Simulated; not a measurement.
`CB(F)[SiH3]` + NH₃ → `CB(N)[SiH3]` + H–F  (ligand exchange at a B–F bond)

Program: an electronic-structure code. Geometries: PBE0-D4/def2-TZVP. ΔE: electronic, gas phase. CBS: MP2 limit from def2 TZ/QZ plus the TZ coupled-cluster correction, frozen cores. This one scheme is used for every species. Functionals use def2-TZVPP. Each species was taken in one conformer, which may not be the lowest.

`CB(F)[SiH3]`:

Cartesian coordinates in Å:
```
C 1.584 0.009 0.227
B 0.288 0.135 -0.627
F 0.398 0.402 -1.927
Si -1.614 -0.077 0.095
H 1.615 -0.972 0.715
H 2.502 0.152 -0.346
H 1.558 0.733 1.049
H -2.380 1.187 -0.096
H -1.621 -0.410 1.546
H -2.330 -1.160 -0.636
```

NH₃:

Z-matrix (Å, degrees):
```
N
H 1 1.013
H 1 1.013 2 107.1
H 1 1.013 2 107.1 3 -114.5
```

`CB(N)[SiH3]`:

Z-matrix (Å, degrees):
```
C
B 1 1.573
H 1 1.095 2 110.8
H 1 1.095 2 113.7 3 121.7
H 1 1.095 2 110.7 3 -116.7
N 2 1.392 1 120.4 3 -121.9
Si 2 2.029 1 121.5 3 58.1
H 6 1.006 2 123.8 1 -180.0
H 6 1.009 2 122.7 1 0.1
H 7 1.492 2 111.7 1 59.2
H 7 1.494 2 112.3 1 179.6
H 7 1.492 2 111.6 1 -60.0
```

H–F:

```xyz
2

F    -0.165    0.352   -0.246
H     0.165   -0.352    0.246
```

| level | ΔE (eV) |
| --- | --- |
| PBE0-D4 | -0.02 |
| ωB97X-V | 0.08 |
| ωB97M-V | 0.05 |
| revPBE | 0.08 |
| LC-ωPBE | 0.05 |
| CCSD(T)/def2-SVP | 0.02 |
| CCSD/def2-TZVPP | 0.04 |
| MP2/def2-QZVPP | -0.06 |

(1) What does CCSD(T)/CBS give? (Estimate.)

Largest T1 diagnostic among the species: 0.013.

Results:

(1) The program gave: -0.01 eV. The listed levels differ from it by -0.01, 0.09, 0.06, 0.09, 0.06, 0.03, 0.05, -0.05 eV.

At CCSD(T), def2-SVP lies +0.04 eV from the extrapolated value and def2-TZVPP +0.02 eV. The D4 term adds −0.07 eV with B3LYP and −0.04 eV with PBE0; it sums over pairs of atoms, weighted by their polarisabilities, and B3LYP, whose exchange is more repulsive, gets the larger term.

B3LYP here is the variant with VWN-RPA as its local correlation; programs differ in this.

CCSD(T)/CBS has its own doubt, a few kJ/mol and more with outer-core shells, so smaller differences from it don't rank the levels.

Wall-clock times of runs on species here (2 to 12 atoms): PBE0-D4/def2-TZVPP single point (4 runs), 0.15 to 5 s each; CCSD(T)/def2-SVP single point (4 runs), 0.15 to 9.5 s each; wB97X-V/def2-TZVPP single point (4 runs), 0.4 to 14 s each; wB97M-V/def2-TZVPP single point (4 runs), 0.55 to 21 s each; MP2/def2-QZVPP single point (2 runs), 39 to 56 s each; PBE0-D4/def2-TZVP vibrational analysis (4 runs), 1.2 s to 3.9 min each. They ran on 2 threads of AMD EPYC 7R13 or Arm Neoverse V1 (where recorded). Some hosts were shared, and the program was a development build.
